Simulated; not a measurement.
Reaction (redistribution): `CC(C)[NH][Sn]([Cl])([Cl])[Cl]` + `CC(C)[NH][Hf]([Cl])([Cl])[NH]C(C)C` → `CC(C)[NH][Sn]([Cl])([Cl])[NH]C(C)C` + `CC(C)[NH][Hf]([Cl])([Cl])[Cl]`

Program: an electronic-structure code. Geometries: PBE0-D4/def2-TZVP. ΔE: electronic, gas phase. CBS: MP2 limit from def2 TZ/QZ plus the TZ coupled-cluster correction, frozen cores. DFT in def2-TZVPP. B3LYP here is the variant with VWN-RPA as its local correlation; programs differ in this. def2 core potentials past Kr. For Hf, Sn outer-core shells are correlated without core-valence functions, which leaves a few kJ/mol of doubt a bond. Each species was taken in one conformer, which may not be the lowest.

| level | ΔE (kJ/mol) |
| --- | --- |
| B3LYP-D4 | -19.8 |
| r2SCAN | -22.5 |

Q: What does CCSD(T)/CBS give? (An estimate is asked.)

A: Computed: -24.5 kJ/mol. The listed levels differ from it by 4.7, 2.0 kJ/mol.

Largest T1 diagnostic among the species: 0.013.

Leaving LDA and LC-ωPBE aside and taking each functional with its dispersion term where it has one, the values, not all of them listed here, spread over 3.7 kJ/mol, from PBE-QIDH to BLYP-D4. At CCSD(T), def2-SVP lies +12.7 kJ/mol from the extrapolated value and def2-TZVPP +1.3 kJ/mol.

CCSD(T)/CBS has its own doubt, a few kJ/mol and more with outer-core shells, so smaller differences from it don't rank the levels.

Wall-clock times of runs on species here (16 to 27 atoms): PBE0-D4/def2-TZVPP single point (4 runs), 2.7 to 10 s each on one NVIDIA H100 GPU, with 4 to 11 threads; PBE0-D4/def2-TZVP vibrational analysis (2 runs), 2.9 to 3.8 min each on one NVIDIA H100 GPU, with 4 to 5 threads. The processor was AMD EPYC 7R13. The hosts and some GPUs were shared, so the times are rough. The program was a development build.
